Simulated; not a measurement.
The numbers below are computed, except where a source is named.
How relativity changes the ionisation of the radium ion Ra+ ([Rn] 7s1) to Ra2+ ([Rn]). Spin-unpolarised spherical Kohn-Sham, PBE, point nucleus unless stated (finite: rms radius 5.7211 fm), a radial shooting solver on a logarithmic mesh with Libxc functionals. A level marked "c x" has the speed of light scaled by that factor.

[
 {"level": "non-rel.", "E(Ra+) (hartree)": "-23097.9930", "E(Ra2+) (hartree)": "-23097.6567", "IE (eV)": "9.151", "HOMO": "7s", "<r> HOMO (bohr)": "4.737"},
 {"level": "scalar-rel.", "E(Ra+) (hartree)": "-24974.1110", "E(Ra2+) (hartree)": "-24973.7381", "IE (eV)": "10.147", "HOMO": "7s", "<r> HOMO (bohr)": "4.298"},
 {"level": "scalar-rel., finite nucleus", "E(Ra+) (hartree)": "-24962.7489", "E(Ra2+) (hartree)": "-24962.3763", "IE (eV)": "10.140", "HOMO": "7s", "<r> HOMO (bohr)": "4.301"},
 {"level": "Dirac", "E(Ra+) (hartree)": "-25050.0739", "E(Ra2+) (hartree)": "-25049.7016", "IE (eV)": "10.130", "HOMO": "7s1/2", "<r> HOMO (bohr)": "4.307"},
 {"level": "Dirac, finite nucleus", "E(Ra+) (hartree)": "-25038.5221", "E(Ra2+) (hartree)": "-25038.1501", "IE (eV)": "10.123", "HOMO": "7s1/2", "<r> HOMO (bohr)": "4.309"},
 {"level": "Dirac, c x 1.5", "E(Ra+) (hartree)": "-23853.6764", "E(Ra2+) (hartree)": "-23853.3270", "IE (eV)": "9.509", "HOMO": "7s1/2", "<r> HOMO (bohr)": "4.567"},
 {"level": "Dirac, c x 100", "E(Ra+) (hartree)": "-23098.1483", "E(Ra2+) (hartree)": "-23097.8120", "IE (eV)": "9.151", "HOMO": "7s1/2", "<r> HOMO (bohr)": "4.737"}
]

NIST Atomic Spectra Database: 10.147 eV (measured). The relativistic part of the total energy of Ra+ is -1941 hartree (Dirac, finite nucleus), 8.4 % of the non-relativistic value. Spin polarisation and multiplet splitting of open shells are left out at every level.

Beside tabulated values, note that relativity, absent from the non-relativistic runs, is large for the heavy elements, and spin-unpolarised runs miss the spin-polarisation part of the exchange energy of open shells, and scalar-relativistic runs lack spin-orbit coupling.

Cost: 14 timed runs behind this took 0.17 to 0.28 s of wall time each (median 0.24 s), on one thread (processor not recorded).
